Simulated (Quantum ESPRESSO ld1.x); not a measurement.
Values are calculated unless marked as measured or tabulated.
Neutral curium, configuration [Rn] 5f(up 7, down 0) 6d(up 0.5, down 0.5) 7s2 (fractional occupations, a model configuration). Code: ld1.x of Quantum ESPRESSO 7.5. Model: scalar-relativistic Kohn-Sham, LDA (Slater exchange, Perdew-Wang correlation), spin-polarised, spherical densities, point nucleus.

Unscreened Slater integrals over Kohn-Sham orbitals (eV). They are taken over the spin-up orbitals.

\begin{tabular}{lr}
integral & value \\ \hline
F0(6d,6d) & 8.2096 \\
F2(6d,6d) & 4.1249 \\
F4(6d,6d) & 2.6714 \\
F0(6d,7s) & 7.1615 \\
G2(6d,7s) & 2.8943 \\
F0(6d,5f) & 10.574 \\
F2(6d,5f) & 3.1254 \\
F4(6d,5f) & 1.6051 \\
G1(6d,5f) & 1.7609 \\
G3(6d,5f) & 1.2916 \\
G5(6d,5f) & 0.96495 \\
F0(6d,6p) & 10.128 \\
F2(6d,6p) & 4.3556 \\
G1(6d,6p) & 4.4913 \\
G3(6d,6p) & 2.7865 \\
F0(7s,7s) & 6.5801 \\
F0(7s,5f) & 8.3757 \\
G3(7s,5f) & 0.45970 \\
F0(7s,6p) & 8.1386 \\
G1(7s,6p) & 0.77601 \\
F0(5f,5f) & 20.483 \\
F2(5f,5f) & 10.099 \\
F4(5f,5f) & 6.5662 \\
F6(5f,5f) & 4.8105 \\
F0(5f,6p) & 16.487 \\
F2(5f,6p) & 7.3335 \\
G2(5f,6p) & 4.9075 \\
G4(5f,6p) & 3.6049 \\
F0(6p,6p) & 14.676 \\
F2(6p,6p) & 7.9967 \\
\end{tabular}

Derived for the open shells (J is the average intra-shell exchange parameter used in DFT+U). 5f: F4/F2 = 0.650, F6/F2 = 0.476, J = (286 F2 + 195 F4 + 250 F6)/6435 = 0.8347 eV. 6d: Racah B = F2/49 - 5 F4/441 = 0.05389 eV, C = 35 F4/441 = 0.2120 eV, C/B = 3.93, F4/F2 = 0.648, J = (F2 + F4)/14 = 0.4854 eV.

The calculation behind this took 1.9 s of wall time on one thread (processor not recorded).
